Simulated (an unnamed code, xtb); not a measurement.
## CH3AlFSi: where a starting geometry ends

The starting geometry of this gas-phase doublet was built from a drawn formula by distance geometry and a force field; its bonds are those of `F/[Si]=[CH]/[AlH2]`.

```xyz
7

C    -0.5095   -0.1356    0.1132
Al   -0.8565    0.7645   -1.5651
F     0.8533   -2.2377    1.6181
Si    0.5399   -1.4816    0.1291
H    -0.8879    0.2397    1.0184
H    -0.2617    0.2326   -2.9597
H    -1.8109    2.0774   -1.6037
```

Q: Predict what becomes of its bonds when it is optimised with r2SCAN-D4/def2-SVP.

A: It keeps its bonds, and is `F/[Si]=[CH]/[AlH2]`.

The energy falls by 0.20 eV over 9 steps:

| step | E − E(last) (eV) |
| --- | --- |
| 1 | 0.203 |
| 2 | 0.054 |
| 3 | 0.004 |
| 4 | 0.002 |
| 5 | 0.001 |
| 6 | 0.000 |
| 7 | 0.000 |
| 8 | 0.000 |
| 9 | 0.000 |

Final geometry (Å):

```
atom    x (Å)    y (Å)    z (Å)
   C  -0.5387  -0.0432   0.1302
  Al  -0.8806   0.7833  -1.5553
   F   0.9168  -2.2975   1.4395
  Si   0.4833  -1.4293   0.1329
   H  -0.9221   0.2624   1.1176
   H  -0.1850   0.1173  -2.8251
   H  -1.8070   2.0663  -1.6896
```

From the same start GFN2-xTB ends elsewhere, differing in Al2–Si4 (2.59 against 3.10 Å here).

The end wasn't checked by frequencies. Open shells are spin-unrestricted. Run with the unnamed code, 73 s on 1 thread of Intel(R) Xeon(R) Platinum 8259CL CPU @ 2.50GHz (Skylake/Cascade Lake) (shared host).
